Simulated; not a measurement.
`[CH2][Ga]([CH3])[Cl]` radical, 9 atoms. Charge 0, multiplicity 2. Correlated methods include outer-core shells of Ga, which these sets cover unevenly. Scalar relativity is left out up to krypton. All runs use 4 threads of an Intel Xeon 6975P-C on a shared host. Correlated methods freeze the cores. Open-shell runs search over several starts.

(1) Give the basis size and wall time and peak host memory of each of these runs. UKS r2SCANh-D4/def2-TZVPP energy; UHF-CCSD(T)/def2-SVP energy; UKS PBE0-D4/def2-SVP energy; UHF-CCSD(T)/def2-TZVPP energy; UHF-MP2/def2-QZVPP energy; UKS ωB97M-V/def2-SVP energy; UKS PBE0-D4/def2-TZVPP energy; UKS ωB97M-V/def2-QZVPP energy; UKS PBE0-D4/def2-TZVP relaxation (6 steps); UKS CAM-B3LYP-D4/def2-TZVPP energy; direct RPA on PBE orbitals/def2-TZVPP energy; UKS PBE0-D4/def2-QZVPP energy. (Best estimate.)

Results:

(1) The calculation gave: Other jobs shared the machine, so times are rough.

```tsv
level	job	functions	wall time	peak host memory (GiB)
UKS PBE0-D4/def2-SVP	energy	103	1.1 s	0.43
UKS PBE0-D4/def2-TZVPP	energy	222	2.5 s	0.79
UKS CAM-B3LYP-D4/def2-TZVPP	energy	222	3.2 s	0.93
UKS ωB97M-V/def2-SVP	energy	103	3.3 s	0.54
UKS r2SCANh-D4/def2-TZVPP	energy	222	4 s	0.84
direct RPA on PBE orbitals/def2-TZVPP	energy	222	4.4 s	0.67
UHF-CCSD(T)/def2-SVP	energy	103	8 s	0.89
UKS PBE0-D4/def2-QZVPP	energy	423	9 s	2
UHF-MP2/def2-QZVPP	energy	423	15 s	2.3
UKS ωB97M-V/def2-QZVPP	energy	423	15 s	2.5
UKS PBE0-D4/def2-TZVP	relaxation (6 steps)	177	16 s	0.63
UHF-CCSD(T)/def2-TZVPP	energy	222	2.9 min	4.3
```
